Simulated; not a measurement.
The numbers below are computed, except where a source is named.
U13+, configuration [Xe] 4f14 5d10 6s1.

Level of theory: scalar-relativistic Kohn-Sham, r2SCAN, spin-polarised, spherical densities, finite nucleus; open shells are filled with parallel spins first (spin-orbit coupling, left out, can overturn this in heavy ions); meta-GGA in the generalised Kohn-Sham scheme; Fermi nuclear charge, rms radius 5.8571 fm (a radial shooting solver on a logarithmic mesh with Libxc functionals).

Energy parts (Ry):
total: -55844.2650
kinetic: 65601.3548
electron-nucleus: -140078.6563
Hartree: 19562.8784
exchange-correlation: -929.8420

Orbitals (lengths in bohr, moments of r in powers of bohr; <r^-3> diverges for s and p1/2; r(90%) holds 90 % of the orbital's charge):
| orbital | occ. | eigenvalue (Ry) | <r^-3> | <r^4> | <1/r> | r(90%) |
|---|---|---|---|---|---|---|
| 1s up | 1 | -8544.915 | - | 1.962e-07 | 122.6 | 0.0253 |
| 1s down | 1 | -8544.908 | - | 1.962e-07 | 122.6 | 0.0253 |
| 2s up | 1 | -1612.859 | - | 0.00002686 | 28.91 | 0.0896 |
| 2s down | 1 | -1612.856 | - | 0.00002686 | 28.91 | 0.0896 |
| 2p up | 3 | -1343.233 | 47520 | 0.00002444 | 24.15 | 0.0874 |
| 2p down | 3 | -1343.229 | 47520 | 0.00002444 | 24.15 | 0.0874 |
| 3s up | 1 | -419.7065 | - | 0.0009451 | 10.67 | 0.217 |
| 3s down | 1 | -419.7019 | - | 0.0009451 | 10.67 | 0.217 |
| 3p up | 3 | -344.5694 | 11550 | 0.001128 | 9.329 | 0.227 |
| 3p down | 3 | -344.5647 | 11550 | 0.001128 | 9.329 | 0.227 |
| 3d up | 5 | -279.0268 | 1280 | 0.0008728 | 8.646 | 0.214 |
| 3d down | 5 | -279.0221 | 1280 | 0.0008728 | 8.646 | 0.214 |
| 4s up | 1 | -118.8016 | - | 0.01905 | 4.652 | 0.457 |
| 4s down | 1 | -118.7902 | - | 0.01904 | 4.652 | 0.457 |
| 4p up | 3 | -94.14467 | 3040 | 0.02637 | 4.101 | 0.497 |
| 4p down | 3 | -94.13229 | 3040 | 0.02635 | 4.101 | 0.497 |
| 4d up | 5 | -69.14141 | 307.7 | 0.03318 | 3.703 | 0.528 |
| 4d down | 5 | -69.12759 | 307.8 | 0.03316 | 3.704 | 0.528 |
| 4f up | 7 | -42.70118 | 68.69 | 0.03809 | 3.359 | 0.547 |
| 4f down | 7 | -42.68793 | 68.71 | 0.03806 | 3.359 | 0.547 |
| 5s up | 1 | -37.83690 | - | 0.3375 | 2.102 | 0.935 |
| 5s down | 1 | -37.81498 | - | 0.3363 | 2.102 | 0.935 |
| 5p up | 3 | -30.11977 | 731.6 | 0.5324 | 1.830 | 1.05 |
| 5p down | 3 | -30.09526 | 732.6 | 0.5267 | 1.832 | 1.05 |
| 5d up | 5 | -21.76679 | 63.92 | 0.9518 | 1.557 | 1.22 |
| 5d down | 5 | -21.71625 | 64.48 | 0.9296 | 1.564 | 1.21 |
| 6s up | 1 | -16.40658 | - | 4.493 | 1.051 | 1.78 |
| 6s down | 0 | -16.16104 | - | 4.489 | 1.055 | 1.78 |

The highest occupied level is 6s up at -223.22 eV. Summed over all electrons, <r^2> = 19.58 bohr^2, which gives a Langevin (diamagnetic) susceptibility term of -15.5 x 10^-6 cm^3/mol. For comparison, the ionisation energy in NIST's Atomic Spectra Database is 227 eV (theoretical). In exact Kohn-Sham theory the highest level is minus the ionisation energy; the functional's error, spin-orbit coupling or QED terms that a run lacks, the filling of open shells and the uncertainty of a tabulated value can all part the two. The electron density at the nucleus is 6.763e+06 e/bohr^3 (large components only).

The run behind this took 0.23 s (wall time) on one thread (processor not recorded).
